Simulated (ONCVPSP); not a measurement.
## Building the ONCV potential for samarium (Sm) (PBEsol, scalar-relativistic).

Sm (Z = 62), optimised norm-conserving Vanderbilt (ONCV), made with ONCVPSP 4.0.1 (PBEsol, scalar-relativistic). Core [Kr] 4d10 4f5, reference 5s2 5p6 5d1 6s1.5 (charge +0.5). Waves: 5s+6s: rc 2.60 bohr, ncon 4, nbas 9, qcut 4.9 1/bohr, 2 projectors; 5p: rc 1.75 bohr, ncon 5, nbas 8, qcut 4.7 1/bohr, 2 projectors, debl 3.8 Ha; 5d: rc 2.15 bohr, ncon 4, nbas 8, qcut 4.5 1/bohr, 2 projectors, debl 2.1 Ha. Local part: polynomial inside 1.35 bohr (lpopt 5, dvloc0 0 Ha). Core correction: Teter function, fcfact 2, rcfact 1.6.

All-electron outer shells of the reference configuration (PBEsol, scalar-relativistic, ld1.x):

| shell | level (eV) | outermost node (bohr) | outermost maximum (bohr) |
| --- | --- | --- | --- |
| 5s | -49.71 | 0.68 | 1.25 |
| 5p | -28.97 | 0.73 | 1.42 |
| 4f | -10.96 | – | 0.61 |
| 6s | -6.46 | 1.66 | 3.40 |
| 5d | -5.53 | 0.83 | 2.01 |

Calculated quality:

```json
{"Cutoffs needed": "49 Ha and 61 Ha (the cutoffs (Ha) at which the residual kinetic energy of the hardest occupied pseudo-wave falls to 1 and 0.1 mHa per electron)", "Ghost test": "no bound ghost flagged; GHOST(+) flagged for s at 8.5 eV, p at 230.3 eV", "Largest excitation error": "-3.2 meV (all-electron minus pseudo) for 5s2 5p6 5d1.5 6s1.5, out of 4 test configurations", "rms error of d²Exc/dni dnj": "5.41 mHa without and 0.99 mHa with the model core"}
```

Generation and tests took about 6.3 s on one core of a shared server CPU.
